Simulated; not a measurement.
Relaxation of CH10BNSi2 (15 atoms, charge 0, multiplicity 1), to a largest force component of 0.02 eV/Å in at most 40 steps.

Level of theory: UKS PBE-D4/STO-3G.

```xyz
15
Properties=species:S:1:pos:R:3
C -1.959 -0.165 -0.779
Si -0.162 0.029 -0.591
Si 0.607 -1.831 0.330
B 0.325 1.560 0.550
N 1.695 1.893 0.866
H -2.237 -0.973 -1.444
H -2.450 -0.267 0.207
H -2.368 0.823 -1.261
H 0.470 0.245 -1.864
H 0.332 -2.980 -0.496
H 0.004 -2.020 1.682
H 2.116 -1.703 0.520
H -0.678 2.231 0.976
H 2.095 1.074 1.354
H 2.189 2.035 -0.019
```

Task: Where does it end, and by what steps?

Result: The run converged. The force dipped under the threshold on the way, but the program's further checks kept it going. Limits of this set-up: minimal basis. After 28 steps the energy has fallen by 2.636 eV; H14 moved furthest, 1.84 Å.

```
step  energy less start (eV)  largest force component (eV/Å)  accepted
   0                  0.0000                           3.263       yes
   1                 -0.6227                           0.871       yes
   2                 -0.9283                           1.201       yes
   3                 -1.2783                           2.414       yes
   4                 -1.6515                           2.543       yes
   5                 -1.9976                           1.802       yes
   6                 -2.2942                           2.020       yes
   7                 -2.4694                           1.084       yes
   8                 -2.5711                           0.531       yes
   9                 -2.5718                           0.545       yes
  10                 -2.5725                           0.346       yes
  11                 -2.6160                           0.154       yes
  12                 -2.6226                           0.076       yes
  13                 -2.6257                           0.042       yes
  14                 -2.6226                           0.356        no
  15                 -2.6210                           0.173        no
  16                 -2.6270                           0.018       yes
  17                 -2.6291                           0.069       yes
  18                 -2.6289                           0.257        no
  19                 -2.6255                           0.174        no
  20                 -2.6301                           0.017       yes
  21                 -2.6318                           0.025       yes
  22                 -2.6331                           0.101       yes
  23                 -2.6338                           0.151       yes
  24                 -2.6350                           0.073       yes
  25                 -2.6354                           0.050       yes
  26                 -2.6361                           0.038       yes
  27                 -2.6362                           0.044       yes
  28                 -2.6364                           0.015       yes
```

```xyz
15
Properties=species:S:1:pos:R:3
C -1.913 -0.036 -0.865
Si -0.061 -0.075 -0.477
Si 0.482 -2.121 0.317
B 0.447 1.330 0.796
N 1.550 2.145 0.570
H -2.195 -0.832 -1.576
H -2.516 -0.175 0.048
H -2.207 0.928 -1.312
H 0.648 0.103 -1.743
H 0.104 -3.182 -0.606
H -0.174 -2.403 1.586
H 1.916 -2.242 0.542
H -0.144 1.516 1.800
H 1.873 2.898 1.226
H 2.168 2.096 -0.277
```

Whether the end is a true minimum wasn't checked by a vibrational analysis.

Time of the run: 79 s on 1 thread of Intel(R) Xeon(R) 6975P-C (Granite Rapids), on a shared host, peak memory 0.2 GiB.
